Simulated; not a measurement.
Results of a calculation; reference values are marked as such.
Species: Po4+. Configuration: [Xe] 4f14 5d8 6s2 6d2 (not the ground configuration).

Level of theory: Dirac Kohn-Sham, PBEsol, spin-unpolarised, spherical densities, point nucleus; open shells are shared between the two j in proportion to 2j + 1 (a radial shooting solver on a logarithmic mesh with Libxc functionals).

Energy parts (hartree):
| part | energy |
|---|---|
| total | -22234.6566 |
| kinetic | 26134.5358 |
| electron-nucleus | -56318.2536 |
| Hartree | 8347.9367 |
| exchange-correlation | -398.8756 |

Orbitals (lengths in bohr, moments of r in powers of bohr; r(90%) holds 90 % of the orbital's charge):
orbital,occ.,eigenvalue (hartree),r(90%),<r^4>
1s1/2,2,-3423.009,0.0285,3.133e-07
2s1/2,2,-619.0756,0.102,0.00004444
2p1/2,2,-595.1113,0.0887,0.00002606
2p3/2,4,-504.8638,0.101,0.00004327
3s1/2,2,-151.9162,0.248,0.001599
3p1/2,2,-141.0916,0.240,0.001379
3p3/2,4,-120.8150,0.263,0.002001
3d3/2,4,-103.1642,0.237,0.001301
3d5/2,6,-98.88228,0.243,0.001452
4s1/2,2,-37.02288,0.530,0.03443
4p1/2,2,-32.29877,0.538,0.03604
4p3/2,4,-27.26251,0.587,0.05125
4d3/2,4,-19.60049,0.607,0.05778
4d5/2,6,-18.66058,0.623,0.06404
4f5/2,6,-8.68972,0.671,0.08789
4f7/2,8,-8.46942,0.680,0.09277
5s1/2,2,-8.46348,1.14,0.7444
5p1/2,2,-6.78478,1.22,0.9586
5p3/2,4,-5.75611,1.34,1.385
5d3/2,3.2,-3.34267,1.61,2.892
5d5/2,4.8,-3.20111,1.66,3.233
6s1/2,2,-2.31222,2.53,17.79
6p1/2,0,-1.84369,2.83,27.82
6p3/2,0,-1.65933,3.07,38.71
6d3/2,0.8,-1.06523,3.97,107.6
6d5/2,1.2,-1.04298,4.05,116.1
7s1/2,0,-0.98182,4.89,253.9

The highest occupied level is 6d5/2 at -28.381 eV. The configuration is held as typed, so some empty levels lie below it. The density falls to 0.001 e/bohr^3 at r = 4.26 bohr.

The run behind this took 0.28 s on one thread (processor not recorded).
